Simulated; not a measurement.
`[SiH3][O][InH2]` and `[SiH3][O][ZnH]` differ in one atom or group.

PBE0-D4/def2-TZVP geometries, multiplicity 1.

Elements past krypton have def2 core potentials. Scalar relativity is left out up to krypton.

```
                                                                                  property  `[SiH3][O][InH2]`
                                                        HOMO energy (PBE0/def2-TZVPP) / eV              -8.05
                                            zero-point energy (PBE0-D4/def2-TZVP) / kJ/mol              107.1
                                        size of the dipole moment (ωB97M-V/def2-TZVPP) / D               2.71
                                                     LUMO energy (ωB97M-V/def2-TZVPP) / eV              -0.35
                                                       LUMO energy (B3LYP/def2-TZVPP) / eV              -2.09
ideal-gas entropy at 298 K and 1 bar (rigid rotor, harmonic PBE0-D4/def2-TZVP) / J/(mol·K)                345
```

Question: Give the same properties after the change, and the shifts. (Best estimate.)

Answer: Computed: 
```csv
property,`[SiH3][O][ZnH]`,shift
HOMO energy (PBE0/def2-TZVPP) / eV,-8.20,-0.15
zero-point energy (PBE0-D4/def2-TZVP) / kJ/mol,92.9,-14.2
size of the dipole moment (ωB97M-V/def2-TZVPP) / D,1.75,-0.96
LUMO energy (ωB97M-V/def2-TZVPP) / eV,0.87,1.22
LUMO energy (B3LYP/def2-TZVPP) / eV,-0.82,1.27
"ideal-gas entropy at 298 K and 1 bar (rigid rotor, harmonic PBE0-D4/def2-TZVP) / J/(mol·K)",331,-14
```

With PBE0 the HOMO falls by 0.15 eV and the LUMO rises by 1.26 eV, so the gap widens by about 1.41 eV. PBE moves the HOMO by -0.14 eV and ωB97M-V by -0.19 eV. The zero-point energy changes by -14.2 kJ/mol with -3 modes. Dipoles are sizes alone; their direction can turn. Modes under 60 cm⁻¹, often nearly free rotors, make the harmonic entropy too high.

B3LYP here is the variant with VWN-RPA as its local correlation; programs differ in this.

Wall times of runs on species here (7 to 8 atoms): PBE0-D4/def2-TZVPP single point (2 runs), 1.2 to 3.9 s each; B97M-V/def2-TZVPP single point (2 runs), 2.9 to 9 s each; wB97M-V/def2-TZVPP single point (2 runs), 3.9 to 11 s each; PBE0-D4/def2-TZVP relaxation (2 runs), 20 to 81 s each; PBE0-D4/def2-TZVP vibrational analysis (2 runs), 38 s to 1.8 min each. They ran on 2 to 4 threads (processor not recorded). The program was a development build.
